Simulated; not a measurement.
Species: Cr18+. Configuration: [He] 2s2 2p2.

All-electron calculation, scalar-relativistic Kohn-Sham, SOGGA, spin-polarised, spherical densities, point nucleus; open shells are filled with parallel spins first. Program: a radial shooting solver on a logarithmic mesh with Libxc functionals.

Energy parts (eV):
| part | energy |
|---|---|
| total | -21595.277 |
| kinetic | 21877.389 |
| electron-nucleus | -45475.750 |
| Hartree | 2665.575 |
| exchange-correlation | -662.491 |

Orbitals (lengths in bohr, moments of r in powers of bohr):
orbital,occ.,eigenvalue (eV),<r>
1s up,1,-6808.809,0.06336
1s down,1,-6797.973,0.06326
2s up,1,-1422.212,0.2710
2s down,1,-1402.758,0.2727
2p up,2,-1348.373,0.2341
2p down,0,-1324.898,0.2359
3s up,0,-576.4210,0.6460
3s down,0,-571.3839,0.6501
3p up,0,-553.1355,0.6194
3p down,0,-547.4861,0.6243
3d up,0,-527.9346,0.5377
3d down,0,-521.1719,0.5446

The highest occupied level is 2p up at -1348.4 eV. Summed over all electrons, <r^2> = 0.3165 bohr^2, which gives a Langevin (diamagnetic) susceptibility term of -0.251 x 10^-6 cm^3/mol. For comparison, the ionisation energy in NIST's Atomic Spectra Database is 1395 eV (semi-empirical). In exact Kohn-Sham theory the highest level is minus the ionisation energy, but local and semilocal functionals leave it too shallow, through self-interaction and a potential that decays too fast; potentials with the right tail come closer. The density falls to 0.001 e/bohr^3 at r = 0.85 bohr. Spin moment in Bohr magnetons: 2.

Timing: the calculation behind this took 0.09 s (wall time) on one thread (processor not recorded).
